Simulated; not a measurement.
Neutral oganesson, configuration [Rn] 5f14 6d10 7s2 7p6 (a chosen configuration; the ground configuration is not known). All-electron calculation, scalar-relativistic Kohn-Sham, SCAN, spin-polarised, spherical densities, finite nucleus; meta-GGA in the generalised Kohn-Sham scheme; Fermi nuclear charge, rms radius 6.14 fm (estimated from 0.836 A^(1/3) + 0.57 fm). Program: a radial shooting solver on a logarithmic mesh with Libxc functionals.

Unscreened Slater integrals over Kohn-Sham orbitals (eV). They are taken over the spin-up orbitals.

integral,value
"F0(7p,7p)",9.1608
"F2(7p,7p)",4.9784
"F0(7p,7s)",10.592
"G1(7p,7s)",5.0507
"F0(7p,6d)",11.227
"F2(7p,6d)",3.8185
"G1(7p,6d)",1.4381
"G3(7p,6d)",1.2162
"F0(7p,6p)",11.545
"F2(7p,6p)",2.8978
"G0(7p,6p)",0.42086
"G2(7p,6p)",0.59785
"F0(7s,7s)",13.521
"F0(7s,6d)",15.299
"G2(7s,6d)",4.9166
"F0(7s,6p)",16.178
"G1(7s,6p)",2.1169
"F0(6d,6d)",18.866
"F2(6d,6d)",10.217
"F4(6d,6d)",6.9658
"F0(6d,6p)",20.990
"F2(6d,6p)",10.781
"G1(6d,6p)",12.410
"G3(6d,6p)",7.9173
"F0(6p,6p)",24.380
"F2(6p,6p)",13.445

Cost: the calculation behind this took 0.42 s (wall time) on one thread (processor not recorded).
